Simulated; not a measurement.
Reaction (redistribution): `[Cl][Ga]([Cl])[Br]` + `[F][Al]1[CH2][O]1` → `[F][Ga]([Cl])[Br]` + `[Cl][Al]1[CH2][O]1`

Computed with an electronic-structure code on PBE0-D4/def2-TZVP structures; ΔE is electronic, products minus reactants. CBS: MP2 limit from def2 TZ/QZ plus the TZ coupled-cluster correction, frozen cores. DFT in def2-TZVPP. For Br, Ga outer-core shells are correlated without core-valence functions, which leaves a few kJ/mol of doubt a bond. Scalar relativity is left out up to krypton.

```tsv
level	ΔE (kJ/mol)	difference from CCSD(T)/CBS
revPBE-D4	44.9	-6.8
B97M-V	44.4	-7.3
r2SCAN0-D4	47.8	-3.9
ωB97M-V	48.1	-3.6
B2PLYP	48.1	-3.6
CAM-B3LYP	46.9	-4.8
LC-ωPBE	44.0	-7.7
MP2/def2-SVP	43.2	-8.5
CCSD/def2-SVP	42.0	-9.7
MP2/def2-TZVPP	51.3	-0.4
SCS-MP2/def2-TZVPP	49.7	-2.0
CCSD(T)/def2-TZVPP	48.7	-3.0
MP2/def2-QZVPP	52.9	1.2
SCS-MP2/def2-QZVPP	50.7	-1.0
MP2/CBS(def2)	54.4	2.7
CCSD/CBS(def2)	52.5	0.8
CCSD(T)/CBS	51.7	0
```

Question: What do rigid-rotor, harmonic-oscillator terms from PBE0-D4/def2-TZVP frequencies (298.15 K, 1 bar) make of the CCSD(T)/CBS value? (Estimate.)

Answer: the program gave: ΔZPE = -0.3 kJ/mol, ΔH = +51.4 kJ/mol, ΔS = 7 J/(mol·K), ΔG = +49.3 kJ/mol.

Largest T1 diagnostic among the species: 0.015.

From BLYP to BHLYP (50 % exact exchange), in def2-TZVPP and without D4, ΔE moves by +4.4 kJ/mol. Leaving LDA and LC-ωPBE aside and taking each functional with its dispersion term where it has one, the values, not all of them listed here, spread over 7.7 kJ/mol, from B97M-V to BHLYP-D4.

CCSD(T)/CBS has its own doubt, a few kJ/mol and more with outer-core shells, so smaller differences from it don't rank the levels.

Wall-clock times of runs on species here (4 to 6 atoms): revPBE-D4/def2-TZVPP single point (4 runs), 1.1 to 3.6 s each; BHLYP-D4/def2-TZVPP single point (4 runs), 1.6 to 9 s each; wB97M-V/def2-TZVPP single point (4 runs), 6 to 27 s each; PBE0-D4/def2-TZVP vibrational analysis (4 runs), 45 s to 3.5 min each. They ran on 2 threads of Arm Neoverse V1 or Arm Neoverse V2 (where recorded). Some hosts were shared, so the times are rough. The program was a development build.
